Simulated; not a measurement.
BeCl₂, triplet, geometry from GFN2-xTB (such geometries of metal compounds can be far from the true shape) (a higher spin typed on purpose: for a closed-shell molecule this is an excited state).

The program was given this input:
Input:
```yaml
crystal:
  periodic: [false, false, false]
  atoms:
    - {symbol: Be, position_ang: [0.85852233, -0.70764012, 0.71422992]}
    - {symbol: Cl, position_ang: [0.82809637, 0.31174954, -0.97443787]}
    - {symbol: Cl, position_ang: [-1.03010162, -0.14524598, 0.80638377]}
basis:
  gaussian:
    orbitals: def2-SVPD
hamiltonian:
  xc: {name: BHLYP}
magnetization: {spin_polarized: true, initial_magnetization: 2}
accuracy: high
```

Q: Predict the <S^2> from BHLYP/def2-SVPD.

A: 2.007

Q: What is the computed total energy (BHLYP/def2-SVPD)?

A: -934.8148 Eh

Q: Predict the number of basis functions from BHLYP/def2-SVPD.

A: 66
